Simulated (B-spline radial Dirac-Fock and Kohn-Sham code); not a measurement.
Energy-loss ionisation edge N2 (4p1/2) of Os

System: the free osmium atom in the configuration 1s2 2s2 2p6 3s2 3p6 3d10 4s2 4p6 4d10 4f14 5s2 5p6 5d6 6s2. Method: the first Born approximation with generalised oscillator strengths from a Dirac-Hartree-Slater potential (longitudinal and transverse terms; continuum final states only, so no white lines or fine structure). Computed with a radial B-spline solver. The edge is taken at 549.1 eV (tabulated value).

Generalised oscillator strength df/dE of the whole subshell in 10⁻³ per eV, against momentum transfer:

| q (1/a₀) | 10 eV above | 15 eV above | 150 eV above | 300 eV above |
| --- | --- | --- | --- | --- |
| 0.0400 | 0.431 | 0.441 | 0.438 | 0.412 |
| 0.0527 | 0.431 | 0.441 | 0.438 | 0.412 |
| 0.0695 | 0.431 | 0.441 | 0.438 | 0.412 |
| 0.0916 | 0.431 | 0.441 | 0.438 | 0.412 |
| 0.121 | 0.431 | 0.441 | 0.438 | 0.412 |
| 0.159 | 0.432 | 0.441 | 0.438 | 0.413 |
| 0.210 | 0.432 | 0.441 | 0.438 | 0.413 |
| 0.277 | 0.432 | 0.441 | 0.438 | 0.414 |
| 0.365 | 0.433 | 0.441 | 0.439 | 0.415 |
| 0.481 | 0.435 | 0.442 | 0.439 | 0.416 |
| 0.634 | 0.438 | 0.443 | 0.439 | 0.420 |
| 0.836 | 0.444 | 0.447 | 0.441 | 0.425 |
| 1.10 | 0.456 | 0.454 | 0.445 | 0.436 |
| 1.45 | 0.481 | 0.474 | 0.454 | 0.456 |
| 1.91 | 0.531 | 0.518 | 0.476 | 0.494 |
| 2.52 | 0.621 | 0.608 | 0.526 | 0.570 |
| 3.33 | 0.742 | 0.744 | 0.627 | 0.708 |
| 4.39 | 0.796 | 0.836 | 0.770 | 0.905 |
| 5.78 | 0.645 | 0.715 | 0.825 | 1.02 |
| 7.62 | 0.354 | 0.410 | 0.611 | 0.803 |
| 10.0 | 0.132 | 0.156 | 0.272 | 0.364 |
| 13.2 | 0.0245 | 0.0315 | 0.0693 | 0.0910 |
| 17.5 | 0.00155 | 0.00254 | 0.00953 | 0.0126 |
| 23.0 | 0.000651 | 0.000758 | 0.00157 | 0.00197 |
| 30.3 | 0.000204 | 0.000233 | 0.000455 | 0.000564 |
| 40.0 | 4.48e-05 | 5.06e-05 | 8.32e-05 | 0.000104 |

As q goes to zero the values tend to the optical oscillator strength. At 300 eV above the edge the largest value on this grid is at q = 5.78 per a₀; a free electron at rest would take up the loss of 849 eV at q = 7.90 per a₀, where the Bethe ridge forms once the loss is well above the edge energy.
